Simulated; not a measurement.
Problem. The mean radii <r> (bohr) of the occupied orbitals of an atom or ion are listed with their occupations. Method: Dirac Kohn-Sham, BLYP, spin-unpolarised, spherical densities, point nucleus; computed with a radial shooting solver on a logarithmic mesh with Libxc functionals.

| orbital | occ. | <r> |
|---|---|---|
| 1s1/2 | 2 | 0.01528 |
| 2s1/2 | 2 | 0.06355 |
| 2p1/2 | 2 | 0.05195 |
| 2p3/2 | 4 | 0.06125 |
| 3s1/2 | 2 | 0.1652 |
| 3p1/2 | 2 | 0.1559 |
| 3p3/2 | 4 | 0.1728 |
| 3d3/2 | 4 | 0.1498 |
| 3d5/2 | 6 | 0.1548 |
| 4s1/2 | 2 | 0.3630 |
| 4p1/2 | 2 | 0.3632 |
| 4p3/2 | 4 | 0.3983 |
| 4d3/2 | 4 | 0.4000 |
| 4d5/2 | 6 | 0.4111 |
| 4f5/2 | 6 | 0.4150 |
| 4f7/2 | 8 | 0.4209 |
| 5s1/2 | 2 | 0.7890 |
| 5p1/2 | 2 | 0.8346 |
| 5p3/2 | 4 | 0.9206 |
| 5d3/2 | 4 | 1.103 |
| 5d5/2 | 6 | 1.141 |
| 6s1/2 | 2 | 1.955 |
| 6p1/2 | 1.66667 | 2.378 |
| 6p3/2 | 3.33333 | 2.775 |

Name the element and its charge. Open shells, if any, are shared by 2j + 1.

Solution. Z = 85, astatine, charge 0: At in [Hg] 6p5. The 1s radius gives Z: for a bare nucleus <r> = (2 gamma + 1)/(2Z) with gamma = sqrt(1 - (Z/c)^2), 0.01511 bohr for Z = 85, and screening makes it slightly larger (0.01528 here). The occupations add up to 85, and the charge is Z minus that.

The run behind this took 0.24 s on one thread (processor not recorded).
